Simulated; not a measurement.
`COC(F)C(F)F` + H–F → `COC(F)F` + `FCF`  (substitution at a C–C bond)

Gas-phase electronic energies from the program, PBE0-D4/def2-TZVP geometries. CCSD(T)/CBS is the MP2 limit (def2-TZVPP, def2-QZVPP) plus CCSD(T) − MP2 in def2-TZVPP, frozen cores. This one scheme is used for every species. DFT in def2-TZVPP. Each species was taken in one conformer, which may not be the lowest.

`COC(F)C(F)F`:

```xyz
12

C     0.433    0.518   -1.778
O     0.558   -0.233   -0.584
C    -0.361    0.080    0.369
F    -1.627   -0.299   -0.007
C     0.021   -0.659    1.644
F    -0.785   -0.247    2.649
F    -0.141   -1.985    1.490
H     0.469    1.593   -1.565
H     1.277    0.246   -2.408
H    -0.500    0.281   -2.295
H    -0.406    1.162    0.569
H     1.062   -0.457    1.917
```

H–F:

```xyz
2

F    -0.365   -0.187    0.208
H     0.365    0.187   -0.208
```

`COC(F)F`:

Z-matrix (Å, degrees):
```
C
O 1 1.417
H 1 1.093 2 111.2
H 1 1.096 2 110.9 3 122.1
H 1 1.088 2 106.4 3 -119.3
C 2 1.349 1 113.9 3 -66.8
F 6 1.336 2 107.6 1 -172.4
F 6 1.360 2 111.2 1 70.3
H 6 1.099 2 113.6 1 -50.8
```

`FCF`:

```xyz
5

F     1.254    0.018   -0.377
C    -0.048    0.053   -0.018
F    -0.320   -1.040    0.729
H    -0.222    0.946    0.588
H    -0.663    0.023   -0.922
```

Is it downhill or uphill in electronic energy at CCSD(T)/CBS, and by how much? (An estimate is asked.)

The calculation gave: Uphill: ΔE = +11.6 kJ/mol.

What do these levels give: CAM-B3LYP-D4, r2SCAN, PBE0, BHLYP, MP2/def2-SVP, HF/CBS(def2)? (An estimate is asked.)

The program gave: CAM-B3LYP-D4 -2.7, r2SCAN -3.9, PBE0 -3.1, BHLYP -8.3, MP2/def2-SVP -4.2, HF/CBS(def2) -16.9 kJ/mol.

What do rigid-rotor, harmonic-oscillator terms from PBE0-D4/def2-TZVP frequencies (298.15 K, 1 bar) make of the CCSD(T)/CBS value? (Estimate.)

The calculation gave: ΔZPE = +7.1 kJ/mol, ΔH = +15.2 kJ/mol, ΔS = 23 J/(mol·K), ΔG = +8.3 kJ/mol.

Largest T1 diagnostic among the species: 0.012.

In def2-TZVPP, CCSD(T) changes the Hartree–Fock value by +22.3 kJ/mol (the triples alone add +1.8 kJ/mol) and MP2 changes it by +26.3 kJ/mol. The D4 term adds +7.0 kJ/mol with B3LYP and +4.0 kJ/mol with PBE0; it sums over pairs of atoms, weighted by their polarisabilities, and B3LYP, whose exchange is more repulsive, gets the larger term. Leaving LDA and LC-ωPBE aside and taking each functional with its dispersion term where it has one, the values, not all of them listed here, spread over 6.9 kJ/mol, from B97M-V to revPBE-D4. LDA lies +8.2 kJ/mol from PBE without D4.

B3LYP here is the variant with VWN-RPA as its local correlation; programs differ in this.

Wall times of runs on species here (2 to 12 atoms): revPBE-D4/def2-TZVPP single point (4 runs), 0.15 to 1.7 s each on 2 to 8 threads; PBE0-D4/def2-TZVPP single point (4 runs), 0.15 to 2.4 s each on 2 to 8 threads; B3LYP-D4/def2-TZVPP single point (4 runs), 0.25 to 3.2 s each on 2 to 8 threads; CCSD(T)/def2-SVP single point (4 runs), 0.15 to 11 s each on 2 to 8 threads; CCSD(T)/def2-QZVPP single point (2 runs), 0.75 to 17 s each on 2 threads; MP2/def2-QZVPP single point (2 runs), 19 to 42 s each on 2 to 8 threads. They ran on AMD EPYC 7R13 or Arm Neoverse V2 (where recorded). Some hosts were shared, so the times are rough. The program was a development build.
